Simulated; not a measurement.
Species: Np16+. Configuration: [Xe] 4f14 5d8 6d1 (not the ground configuration). All-electron calculation, Dirac Kohn-Sham, BLYP, spin-unpolarised, spherical densities, finite nucleus; open shells fill j = l - 1/2 first; Fermi nuclear charge, rms radius 5.7436 fm. Program: a radial shooting solver on a logarithmic mesh with Libxc functionals.

Unscreened Slater integrals over Kohn-Sham orbitals (eV). Large and small components are both included. Empty in this configuration: 6s1/2.

\begin{tabular}{lr}
integral & value \\ \hline
F0(6d3/2,6d3/2) & 16.220 \\
F2(6d3/2,6d3/2) & 8.7491 \\
F0(6d3/2,5d5/2) & 19.560 \\
F2(6d3/2,5d5/2) & 6.9261 \\
G2(6d3/2,5d5/2) & 1.9323 \\
G4(6d3/2,5d5/2) & 1.7460 \\
F0(6d3/2,5d3/2) & 19.659 \\
F2(6d3/2,5d3/2) & 6.8129 \\
G0(6d3/2,5d3/2) & 1.4252 \\
G2(6d3/2,5d3/2) & 1.9429 \\
F0(6d3/2,5p3/2) & 19.942 \\
F2(6d3/2,5p3/2) & 6.4634 \\
G1(6d3/2,5p3/2) & 1.9911 \\
G3(6d3/2,5p3/2) & 1.7960 \\
F0(6d3/2,6s1/2) & 17.769 \\
G2(6d3/2,6s1/2) & 6.8857 \\
F0(5d5/2,5d5/2) & 30.050 \\
F2(5d5/2,5d5/2) & 16.042 \\
F4(5d5/2,5d5/2) & 11.036 \\
F0(5d5/2,5d3/2) & 30.427 \\
F2(5d5/2,5d3/2) & 16.217 \\
G2(5d5/2,5d3/2) & 16.165 \\
G4(5d5/2,5d3/2) & 11.123 \\
F0(5d5/2,5p3/2) & 31.520 \\
F2(5d5/2,5p3/2) & 16.728 \\
G1(5d5/2,5p3/2) & 21.086 \\
G3(5d5/2,5p3/2) & 13.405 \\
F0(5d5/2,6s1/2) & 23.247 \\
G2(5d5/2,6s1/2) & 4.2183 \\
F0(5d3/2,5d3/2) & 30.826 \\
F2(5d3/2,5d3/2) & 16.434 \\
F0(5d3/2,5p3/2) & 31.977 \\
F2(5d3/2,5p3/2) & 17.051 \\
G1(5d3/2,5p3/2) & 21.631 \\
G3(5d3/2,5p3/2) & 13.767 \\
F0(5d3/2,6s1/2) & 23.390 \\
G2(5d3/2,6s1/2) & 3.8751 \\
F0(5p3/2,5p3/2) & 33.308 \\
F2(5p3/2,5p3/2) & 18.005 \\
F0(5p3/2,6s1/2) & 23.801 \\
G1(5p3/2,6s1/2) & 2.6810 \\
F0(6s1/2,6s1/2) & 20.303 \\
\end{tabular}

The calculation behind this took 0.16 s of wall time on one thread (processor not recorded).
